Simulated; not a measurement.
Ionisation ladder of protactinium, from Pa22+ to Pa43+. Each ion is in the ground configuration listed by NIST, and IE = E(next ion) - E(this ion). Calculated with a radial shooting solver on a logarithmic mesh with Libxc functionals: Dirac Kohn-Sham, PBE, spin-unpolarised, spherical densities, finite nucleus; open shells fill j = l - 1/2 first; Fermi nuclear charge, rms radius 5.6995 fm.

species,configuration,E (hartree),"IE, Delta-SCF (eV)",-e(HOMO) (eV),HOMO,<r> HOMO (bohr),"IE, NIST (eV)",kind,error (eV)
Pa22+,[Xe] 4f14 5d1,-27110.4340,547.56,532.90,5d3/2,0.774,546,theory,+1.6
Pa23+,[Xe] 4f14,-27090.3117,675.60,659.94,5p3/2,0.723,690,theory,-14.4
Pa24+,[Kr] 4d10 4f14 5s2 5p5,-27065.4839,707.10,691.30,5p3/2,0.718,720,theory,-12.9
Pa25+,[Kr] 4d10 4f14 5s2 5p4,-27039.4986,738.85,722.93,5p3/2,0.712,760,theory,-21.2
Pa26+,[Kr] 4d10 4f14 5s2 5p3,-27012.3464,770.85,754.81,5p3/2,0.707,790,theory,-19.2
Pa27+,[Kr] 4d10 4f14 5s2 5p2,-26984.0183,870.43,852.93,5p1/2,0.649,880,theory,-9.6
Pa28+,[Kr] 4d10 4f14 5s2 5p1,-26952.0307,905.60,887.97,5p1/2,0.644,920,theory,-14.4
Pa29+,[Kr] 4d10 4f14 5s2,-26918.7504,1006.2,988.06,5s1/2,0.626,1020,theory,-13.8
Pa30+,[Kr] 4d10 4f14 5s1,-26881.7728,1042.7,1024.4,5s1/2,0.622,1060,theory,-17.3
Pa31+,[Kr] 4d10 4f14,-26843.4530,1220.7,1190.0,4f7/2,0.348,1150,theory,+70.7
Pa32+,[Kr] 4d10 4f13,-26798.5943,1282.8,1251.5,4f7/2,0.344,1220,theory,+62.8
Pa33+,[Kr] 4d10 4f12,-26751.4527,1346.0,1314.2,4f7/2,0.340,1300,theory,+46.0
Pa34+,[Kr] 4d10 4f11,-26701.9875,1410.3,1378.0,4f7/2,0.336,1370,theory,+40.3
Pa35+,[Kr] 4d10 4f10,-26650.1586,1475.7,1442.9,4f7/2,0.333,1450,theory,+25.7
Pa36+,[Kr] 4d10 4f9,-26595.9264,1542.2,1508.8,4f7/2,0.329,1520,theory,+22.2
Pa37+,[Kr] 4d10 4f8,-26539.2514,1609.7,1575.8,4f7/2,0.326,1600,theory,+9.7
Pa38+,[Kr] 4d10 4f7,-26480.0950,1678.3,1643.8,4f7/2,0.322,1670,theory,+8.3
Pa39+,[Kr] 4d10 4f6,-26418.4184,1761.9,1726.6,4f5/2,0.315,1760,theory,+1.9
Pa40+,[Kr] 4d10 4f5,-26353.6684,1833.3,1797.4,4f5/2,0.312,1830,theory,+3.3
Pa41+,[Kr] 4d10 4f4,-26286.2976,1905.6,1869.3,4f5/2,0.309,1910,theory,-4.4
Pa42+,[Kr] 4d10 4f3,-26216.2677,1979.0,1942.1,4f5/2,0.306,1980,theory,-1.0
Pa43+,[Kr] 4d10 4f2,-26143.5413,2053.4,2016.0,4f5/2,0.304,2060,theory,-6.6

Reference values: NIST Atomic Spectra Database (exp. = measured, semi-emp. = semi-empirical, theory = theoretical value adopted there). The ionisation energy per charge of the ion left behind rises most, in proportion, at Pa23+ ([Xe] 4f14), from 23.807 to 28.150 eV. Spin polarisation and multiplet splitting are left out, so open shells lie too high by an amount that depends on their filling.

Beside tabulated values, note that spin-unpolarised runs miss the spin-polarisation part of the exchange energy of open shells.

Cost: 23 timed runs behind this took 0.12 to 0.16 s of wall time each (median 0.13 s), on one thread (processor not recorded).
